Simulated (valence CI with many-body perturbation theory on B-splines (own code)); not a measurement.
Results of a calculation; reference values are marked as such.
Pa⁵¹⁺: input, log and results

Method: configuration interaction combined with many-body perturbation theory (CI+MBPT): four valence electrons over a frozen Dirac-Fock core [Kr], a basis of 9 s, 9 p, 10 d, 8 f, 5 g, 3 h, 1 i functions for each j, with the one-electron correlation potential Σ1 (screened to all orders), the two-electron term Σ2, the three-electron term Σ3, Breit, model QED; selected single and double excitations, second order for the rest (own B-spline code, finite nucleus).

Command, and the settings that its task file holds:

```sh
python run_cv.py task.json out
```

```
atom Pa  Z=91  mass_number=231  rms_radius_fm=5.6995
core [Kr]
valence 4d4
avg = 1
basis = L
breit = 1
cap = 40000
capref = 1200
cscale = 1
de = 0.0
dress = 0
eps = 2e-08
h = 0.27
hh = 1
l2 = 3
lcore = 6
maxit = 60
n2 = 5
natural = 1
nlev = 60
nno = [6, 6, 7, 6, 4, 3, 1]
nroot = 26
nsp = [3, 3, 3, 2, 1, 0, 0]
pt2 = 1
qed = 1
rpa = 1
s1 = 1
s2 = 1
s3 = 1
screen = 1
tol = 2e-05
```

(1) Roughly how long does this run take on one core of Intel(R) Xeon(R) Platinum 8259CL CPU @ 2.50GHz (Skylake/Cascade Lake), and how much memory?

Log. The first blocks belong to the next ion, which gives the ionisation energy. Fields: 2J, parity (1 odd), roots, reference size, generating configurations, candidates as configurations/state functions, variational space P, stored matrix elements, Davidson steps; e2 is the range of second-order energies in hartree. The first line gives the box (bohr), its intervals, the orbitals and the steps of their self-consistent field. Window is the range of levels sought, series limit the energy at which the first omitted orbital would enter, core excitation an estimate of the first excitation out of the core, left out the lowest levels not solved, and shifts from estimates the range by which levels moved from their first estimate, all in cm⁻¹.

```
rmax 2.9 intervals 56 orbitals 81 references ['4d4', '4d3 4f', '4d2 4f2', '4d3 5s', '4d 4f3'] scf 4 t 2.0
2J=3 par=0 roots 2 ref 38 generators 4 cand 4555/11505 P 1243/3119 nnz 2.8e+06 it 4
2J=3 par=0 roots 2 ref 38 generators 8 cand 6107/15350 P 1783/4591 nnz 5.4e+06 it 4
   second order: generators 10 cand 6977/17483 e2 -0.00002 -0.00001
reference levels 697, estimated 34, window 1451289 1/cm; series limit 15041216, core excitation 1814112
2J=0 par=0 roots 5 ref 26 generators 9 cand 13793/34147 P 3151/6245 nnz 6.8e+06 it 4
2J=0 par=0 roots 5 ref 26 generators 11 cand 11863/30425 P 4196/8948 nnz 1.1e+07 it 5
   second order: generators 13 cand 12249/32264 e2 -0.00004 -0.00001
2J=2 par=0 roots 4 ref 44 generators 7 cand 15094/100279 P 1488/7997 nnz 1.5e+07 it 5
2J=2 par=0 roots 4 ref 44 generators 10 cand 14058/94825 P 3350/17572 nnz 6e+07 it 5
   second order: generators 11 cand 15130/107852 e2 -0.00007 -0.00004
2J=8 par=0 roots 7 ref 85 generators 8 cand 15430/188347 P 935/7987 nnz 1.5e+07 it 4
2J=8 par=0 roots 7 ref 85 generators 12 cand 14798/182939 P 3019/25041 nnz 1.3e+08 it 5
   second order: generators 14 cand 15756/216480 e2 -0.00018 -0.00009
2J=4 par=0 roots 8 ref 78 generators 10 cand 15455/152242 P 1062/7993 nnz 1.4e+07 it 5
2J=4 par=0 roots 8 ref 78 generators 12 cand 14719/146824 P 3557/25738 nnz 1.3e+08 it 9
   second order: generators 14 cand 15248/164578 e2 -0.00011 -0.00005
2J=6 par=0 roots 6 ref 77 generators 7 cand 15452/181157 P 903/8000 nnz 1.6e+07 it 5
2J=6 par=0 roots 6 ref 77 generators 10 cand 14844/175723 P 2894/24266 nnz 1.2e+08 it 5
   second order: generators 12 cand 15895/204606 e2 -0.00015 -0.00009
2J=10 par=0 roots 2 ref 63 generators 2 cand 4318/30405 P 936/7993 nnz 1.7e+07 it 4
2J=10 par=0 roots 2 ref 63 generators 7 cand 14534/169146 P 2706/22299 nnz 1.1e+08 it 5
   second order: generators 8 cand 12764/154840 e2 -0.00007 -0.00007
2J=12 par=0 roots 2 ref 54 generators 2 cand 3842/23842 P 1204/8000 nnz 1.7e+07 it 4
2J=12 par=0 roots 2 ref 54 generators 6 cand 13730/142712 P 2844/18893 nnz 8e+07 it 5
   second order: generators 8 cand 12090/131819 e2 -0.00006 -0.00005
left out: unestimated 2564114, estimated none, shifts from estimates -39 to 57
operators 6.3
```

The Davidson iterations converged.

The last digits are not significant, and no measured levels were compared; by estimate large intervals hold to a few tenths of a per cent, small ones and those within an open d or f shell to about a per cent. The list stops below the first excitations out of the core. Only levels of the ground parity were solved; by the run's estimate the other parity begins above the list, which can be wrong where configurations are misplaced.

```
Valence energy                            : -453.0401 hartree
Ionisation energy                         : 2969.4 eV (NIST: 2968 ± 4 eV (theoretical))
Reference configurations for the orbitals : 4d4, 4d3 4f, 4d2 4f2, 4d3 5s, 4d 4f3
Radial orbitals                           : 81
Box radius                                : 2.872 bohr
Largest variational space                 : 25738
Lowest levels                             : (4d3/2^4) J=0 0.00, (4d3/2^3 4d5/2) J=1 50.05, (4d3/2^3 4d5/2) J=4 56.72, (4d3/2^3 4d5/2) J=2 58.33, (4d3/2^3 4d5/2) J=3 59.89, (4d3/2^2 4d5/2^2) J=2 [a] 104.60, (4d3/2^2 4d5/2^2) J=0 [a] 104.75, (4d3/2^2 4d5/2^2) J=4 [a] 106.64, (4d3/2^2 4d5/2^2) J=3 [a] 107.32, (4d3/2^2 4d5/2^2) J=5 109.59, (4d3/2^2 4d5/2^2) J=6 111.50, (4d3/2^2 4d5/2^2) J=1 112.04, (4d3/2^2 4d5/2^2) J=3 [b] 113.45, (4d3/2^2 4d5/2^2) J=4 [b] 114.23 eV
```

Levels are named by their leading jj configuration (3d3/2^4 stands for four electrons in 3d with j = 3/2), which in mixed levels can hold well under half, so a name can repeat and another be missing. Letters in brackets count levels of one name in rising energy.

Answers

(1) 3.3 min on 1 thread of Intel(R) Xeon(R) Platinum 8259CL CPU @ 2.50GHz (Skylake/Cascade Lake) (shared host), peak memory 1.2 GiB.
